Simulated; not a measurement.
Question: These are the eigenvalues of the occupied orbitals of an atom or ion with whole-number occupations (Ry). Calculated with a radial shooting solver on a logarithmic mesh with Libxc functionals: scalar-relativistic Kohn-Sham, r2SCAN, spin-unpolarised, spherical densities, finite nucleus; meta-GGA in the generalised Kohn-Sham scheme; Fermi nuclear charge, rms radius of each element as measured or else 0.836 A^(1/3) + 0.57 fm.

| orbital | eigenvalue |
|---|---|
| 1s | -12810.91 |
| 2s | -2564.796 |
| 2p | -1975.884 |
| 3s | -681.3228 |
| 3p | -522.9150 |
| 3d | -418.7981 |
| 4s | -190.8381 |
| 4p | -139.3915 |
| 4d | -99.54862 |
| 4f | -61.47997 |
| 5s | -47.37051 |
| 5p | -30.58565 |
| 5d | -16.33864 |
| 6s | -7.81791 |
| 6p | -3.55673 |
| 5f | -3.21750 |
| 7s | -0.58349 |
| 6d | -0.38728 |

Which element is it, and in what charge state? The configuration may be excited.

Answer: Z = 108, hassium, charge 0: Hs in [Rn] 5f14 6d6 7s2. The list shows which subshells hold electrons but not how many an open one holds; the 1s level, -6405.5 hartree, gives Z - s = 113.2 by -(Z - s)^2/2, which with screening and relativity narrows Z to a few neighbours, and the depths of the outer levels then fix element, charge and occupations together.

Timing: the calculation behind this took 0.22 s of wall time on one thread (processor not recorded).
